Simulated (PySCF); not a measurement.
NaF, SMILES [F][Na]. Atoms are numbered in the order given.

```xyz
2

Na     0.0000     0.0000    -0.8710
F      0.0000     0.0000     1.0646
```

Geometry optimised at B3LYP-D3(BJ)/def2-TZVPD.

Calculation: r2SCAN/def2-TZVPD run with PySCF.

Mulliken values depend strongly on the basis, most of all with diffuse functions as here. ESP charges are fitted to the potential on shells at 1.4 to 2.0 van der Waals radii. Atomic charges (e):

```csv
atom,meta-Löwdin,Mulliken,IAO,ESP fit
Na1,0.90,0.94,(withheld),0.84
F2,-0.90,-0.94,(withheld),-0.84
```

Some entries are withheld; supply them. (The exact figures need the calculation; the answer reports its results.)


- Na1, IAO: 0.92
- F2, IAO: -0.92
